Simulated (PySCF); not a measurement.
Isomers of C4H14N2Si3, mass 174.046 u with the commonest isotopes. Method used: PBE0/pcSseg-1 in PySCF (dipole) on a GFN2-xTB geometry, gas phase. One conformer each, none proved a minimum here; rigid rotors.

Question: Order these by radius of gyration √(Σ m r²/M), largest first.
A. `[CH3:1][SiH2:2][N:3]([SiH3:4])[SiH2:5][CH2:6][CH2:7][C:8]#[N:9]` with C1–Si2–N3–Si4 -22°, Si2–N3–Si5–C6 -151°, N3–Si5–C6–C7 50°, Si5–C6–C7–C8 -178°
B. `[CH:1]#[C:2][SiH2:3][CH2:4][Si@@H:5]([NH:6][CH3:7])[SiH2:8][NH2:9]` with C2–Si3–C4–Si5 -172°, Si3–C4–Si5–N6 176°, C4–Si5–N6–C7 75°, C4–Si5–Si8–N9 82°, Si5–Si8–N9–H 174° and -49°
C. `[SiH3:1][C@H:2]([CH:3]1[CH2:4][CH2:5]1)[SiH:6]1[NH:7][SiH2:8][NH:9]1` with Si1–C2–C3–C4 80°, Si1–C2–Si6–N7 64°

Answer: B (2.799 Å), A (2.723 Å), C (2.371 Å).

Question: Order these by rotational constant C, largest first.
A. `[SiH3:1][C@H:2]([CH:3]1[CH2:4][CH2:5]1)[SiH:6]1[NH:7][SiH2:8][NH:9]1` with Si1–C2–C3–C4 80°, Si1–C2–Si6–N7 64°
B. `[CH:1]#[C:2][SiH2:3][CH2:4][Si@@H:5]([NH:6][CH3:7])[SiH2:8][NH2:9]` with C2–Si3–C4–Si5 -172°, Si3–C4–Si5–N6 176°, C4–Si5–N6–C7 75°, C4–Si5–Si8–N9 82°, Si5–Si8–N9–H 174° and -49°
C. `[CH3:1][SiH2:2][N:3]([SiH3:4])[SiH2:5][CH2:6][CH2:7][C:8]#[N:9]` with C1–Si2–N3–Si4 -22°, Si2–N3–Si5–C6 -151°, N3–Si5–C6–C7 50°, Si5–C6–C7–C8 -178°

Answer: A (557.2 MHz), C (424.1 MHz), B (385.6 MHz).

Question: Order these by dipole moment, largest first.
A. `[CH3:1][SiH2:2][N:3]([SiH3:4])[SiH2:5][CH2:6][CH2:7][C:8]#[N:9]` with C1–Si2–N3–Si4 -22°, Si2–N3–Si5–C6 -151°, N3–Si5–C6–C7 50°, Si5–C6–C7–C8 -178°
B. `[SiH3:1][C@H:2]([CH:3]1[CH2:4][CH2:5]1)[SiH:6]1[NH:7][SiH2:8][NH:9]1` with Si1–C2–C3–C4 80°, Si1–C2–Si6–N7 64°
C. `[CH:1]#[C:2][SiH2:3][CH2:4][Si@@H:5]([NH:6][CH3:7])[SiH2:8][NH2:9]` with C2–Si3–C4–Si5 -172°, Si3–C4–Si5–N6 176°, C4–Si5–N6–C7 75°, C4–Si5–Si8–N9 82°, Si5–Si8–N9–H 174° and -49°

Answer: A (4.27 D), C (1.33 D), B (0.77 D).

```csv
SMILES,point group,Ia (u·Å²),Ib (u·Å²),Ic (u·Å²),κ,μa (D),μb (D),μc (D)
[SiH3][C@H](C1CC1)[SiH]1N[SiH2]N1,C1,355.91,693.26,907.01,-0.60,0.02,0.77,0.01
C#C[SiH2]C[Si@@H](NC)[SiH2]N,C1,396.48,1019.63,1310.74,-0.75,0.34,1.05,0.75
C[SiH2]N([SiH3])[SiH2]CCC#N,C1,293.31,1096.42,1191.57,-0.94,4.22,0.67,0.05
```

Timing: 3 timed runs behind this (PBE0/pcSseg-1 NMR shielding; inputs of 23 atoms) took 75 s to 2.7 min of wall time each, on one thread of Arm Neoverse V2 or Intel Xeon (where recorded). Some hosts were shared with other jobs.
